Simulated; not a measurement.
BC7. Charge 0, multiplicity 2. Geometry PBE-D4/def2-SVP; atoms count from 1.

```xyz
8

B     1.456   -1.430   -0.356
C    -0.171    0.162   -1.431
C     0.912   -1.133    0.971
C     0.224   -0.147    1.425
C    -1.596    1.679    0.403
C     0.586   -0.877   -1.396
C    -0.804    0.950   -0.521
C    -0.606    0.796    0.906
```

Another isomer (doublet) lies 1.29 eV lower at PBE0-D4/def2-TZVP; other spin states weren't run for this one.

(1) Estimate the Mulliken populations from the PBE0/def2-TZVP orbitals of the program.

(2) Where does the spin sit?

(3) And the Mayer bond orders between bonded heavy atoms (over 0.3)?

## Answers

(1) 
| atom | charge (e) | spin (α − β) |
| --- | --- | --- |
| B1 | -0.08 | 0.77 |
| C2 | -0.04 | 0.21 |
| C3 | -0.01 | -0.14 |
| C4 | -0.04 | 0.21 |
| C5 | -0.21 | 0.18 |
| C6 | -0.01 | -0.14 |
| C7 | 0.19 | -0.04 |
| C8 | 0.18 | -0.04 |
Mulliken values and Mayer orders depend strongly on the basis.

(2) Summed by element: B 0.77, C 0.23, of 1 unpaired in all. Largest on single atoms: B1 0.77, C4 0.21, C2 0.21.

(3) B1–C3 1.36 (1.46 Å); B1–C6 1.36 (1.46 Å); C2–C6 2.10 (1.29 Å); C2–C7 1.35 (1.36 Å); C3–C4 2.10 (1.29 Å); C4–C8 1.35 (1.36 Å); C5–C7 0.94 (1.42 Å); C5–C8 0.94 (1.42 Å); C7–C8 1.07 (1.45 Å).
